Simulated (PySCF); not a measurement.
Al(H)2(Me)(AsH3) (CH8AlAs), SMILES [AsH3].[AlH2][CH3] (of its parts, which are bonded in the computed structure), neutral, multiplicity 1.

Geometry optimised at ωB97X-D3(BJ)/def2-SVP. The structure was generated by enumeration; whether it is a known compound was not checked.

Two levels are set side by side: TDA-PBE/def2-SVPD (PySCF) and TDA-ωB97X/def2-SVPD (PySCF). Vertical, same geometry. The lowest singlet is HOMO→LUMO 74 %, HOMO→LUMO+1 21 % with PBE and HOMO−1→LUMO 43 %, HOMO−1→LUMO+1 31 % with the other functional; states are paired by order. Differences are taken from unrounded values.

```tsv
quantity	TDA-ωB97X	TDA-PBE	TDA-PBE minus TDA-ωB97X
lowest singlet excitation (eV)	6.80	5.20	-1.61
lowest triplet excitation (TDA) (eV)	6.43	5.04	-1.38
first bright state (f over 0.05) (eV)	6.93	5.60	-1.32
its oscillator strength	0.06	0.06	0.00
```

Functionals without exact exchange tend to place singlet excitations lower, as here. Differences between two approximate levels are no errors against the true value.

Rough cost on one machine, each run with all the roots and properties that it gave: TDA-ωB97X against TDA-PBE about 3 times.
